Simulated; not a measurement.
`[AlH2][SiH2]O[SiH3]` + `[NH2][Zn][OH]` → `[NH2][Zn][O][SiH3]` + `O[SiH2][AlH2]`  (ligand exchange at the Si–O bond)

Gas-phase electronic energies from the program, PBE0-D4/def2-TZVP geometries. CBS: MP2 limit from def2 TZ/QZ plus the TZ coupled-cluster correction, frozen cores. Functionals use def2-TZVPP. B3LYP here is the variant with VWN-RPA as its local correlation; programs differ in this. Scalar relativity is left out up to krypton. Each species was taken in one conformer, which may not be the lowest.

`[AlH2][SiH2]O[SiH3]`:

Cartesian coordinates in Å:
```
Al 1.924 1.974 0.488
Si 0.122 0.720 -0.628
O -0.292 -0.618 0.244
Si -1.319 -1.890 0.255
H 2.562 1.482 1.857
H 2.460 3.312 -0.183
H -1.095 1.568 -0.820
H 0.528 0.295 -2.005
H -1.090 -2.661 1.501
H -1.072 -2.764 -0.923
H -2.729 -1.417 0.214
```

`[NH2][Zn][OH]`:

```xyz
6

N    -0.672    1.224   -0.352
Zn    0.325   -0.260   -0.075
O     1.446   -1.628    0.015
H    -0.718    1.879    0.417
H    -1.615    1.071   -0.683
H     1.234   -2.286    0.678
```

`[NH2][Zn][O][SiH3]`:

Cartesian coordinates in Å:
```
N -2.828 -0.500 0.307
Zn -1.079 -0.045 0.345
O 0.584 0.500 0.554
Si 2.057 0.437 -0.117
H -3.348 -0.164 -0.492
H -3.023 -1.488 0.405
H 2.463 -0.964 -0.435
H 2.115 1.214 -1.390
H 3.059 1.009 0.823
```

`O[SiH2][AlH2]`:

```xyz
8

O     0.797   -1.678    0.087
Si    0.612   -0.069    0.454
Al   -1.327    0.816   -0.772
H     1.525   -2.140    0.506
H     0.450    0.115    1.932
H     1.859    0.691    0.116
H    -1.718    2.345   -0.570
H    -2.197   -0.080   -1.753
```

| level | ΔE (kJ/mol) | difference from CCSD(T)/CBS |
| --- | --- | --- |
| PBE-D4 | -2.3 | 3.6 |
| r2SCAN-D4 | -5.3 | 0.6 |
| B3LYP-D4 | -2.8 | 3.1 |
| ωB97X-V | -6.6 | -0.7 |
| ωB97M-V | -6.3 | -0.4 |
| B2PLYP | -6.2 | -0.3 |
| PBE | -4.0 | 1.9 |
| r2SCAN | -5.8 | 0.1 |
| B3LYP | -5.5 | 0.4 |
| MP2/def2-TZVPP | -7.0 | -1.1 |
| SCS-MP2/def2-TZVPP | -7.7 | -1.8 |
| CCSD/def2-TZVPP | -8.4 | -2.5 |
| CCSD(T)/def2-TZVPP | -7.8 | -1.9 |
| HF/def2-QZVPP | -12.2 | -6.3 |
| MP2/def2-QZVPP | -5.7 | 0.2 |
| SCS-MP2/def2-QZVPP | -6.4 | -0.5 |
| CCSD(T)/CBS | -5.9 | 0 |

Largest T1 diagnostic among the species: 0.017.

In def2-TZVPP, CCSD(T) changes the Hartree–Fock value by +5.1 kJ/mol (the triples alone add +0.6 kJ/mol) and MP2 by +5.9 kJ/mol. From PBE to PBE0 (25 % exact exchange), in def2-TZVPP and without D4, ΔE moves by −3.3 kJ/mol.

Wall-clock times of runs on species here (6 to 11 atoms): PBE-D4/def2-TZVPP single point (4 runs), 2.1 to 3.6 s each; B3LYP-D4/def2-TZVPP single point (4 runs), 3 to 5.5 s each; wB97X-V/def2-TZVPP single point (4 runs), 5.5 to 13 s each; wB97M-V/def2-TZVPP single point (4 runs), 8.5 to 16 s each; PBE0-D4/def2-TZVP relaxation (4 runs), 21 s to 2.1 min each; PBE0-D4/def2-TZVP vibrational analysis (3 runs), 65 s to 1.9 min each. They ran on 2 to 4 threads of Arm Neoverse N1 or Arm Neoverse V1 (where recorded). Some hosts were shared, and the program was a development build.
